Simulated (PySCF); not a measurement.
**Two-component Hartree-Fock for Md⁹²⁺ (mendelevium, charge +92)**

Start: [He] 2s2 2p5; 2p1/2 filled at m_j = -1/2, +1/2; 2p3/2 filled at m_j = -1/2, +1/2, +3/2. Calculated with PySCF 2.14 in an even-tempered Gaussian basis (16 s from 98 bohr⁻², ratio 2.4; 14 p from 130 bohr⁻², ratio 2.4; 5 d from 430 bohr⁻², ratio 2.6; 4 f from 640 bohr⁻², ratio 2.6): generalised Hartree-Fock with the X2C-1e Hamiltonian and a Gaussian nucleus; one run each with spin-orbit coupling (SO) switched off, then screened by Boettger's factors.

| spinor shell | electrons | ε, spin-free (eV) | ε, screened SO (eV) | weight of nominal j (screened SO) | rms radius, screened SO (bohr) |
| --- | --- | --- | --- | --- | --- |
| 1s1/2 | 2 | -157499.1 | -157347.7 | 1.000 | 0.0131 |
| 2s1/2 | 2 | -38689.5 | -38646.8 | 1.000 | 0.0525 |
| 2p1/2 | 2 | -33122.8 | -37923.9 | 1.000 | 0.0434 |
| 2p3/2 | 3 | -33122.8 | -31548.6 | 1.000 | 0.0536 |

| quantity | spin-free | screened SO |
| --- | --- | --- |
| E (hartree) | -21362.00505 | -21546.82483 |
| M_J | 3/2 | 3/2 |
| ⟨J²⟩ | 3.750 | 3.750 |
| ⟨L²⟩ | 2.000 | 2.116 |
| ⟨S²⟩ | 0.750 | 0.866 |

Each row is a mean over spinors that exchange with the open shell spreads, by up to 98.736 eV (2s1/2).

Breit and QED terms are absent; they matter most for the inner s and p1/2 levels.

Densities and radii are taken from the X2C orbitals without a picture-change correction, which distorts them close to the nucleus.

Without spin-orbit coupling the j labels of p, d and f shells carry no meaning; the spin-free column gives the mean over the occupied spinors of each nl shell.

Run times: two timed runs behind this needed 7.2 s of wall time each, on one thread of Arm Neoverse N1. The hosts were shared, so the times are rough. Work shared with other runs, such as the integrals, isn't counted.
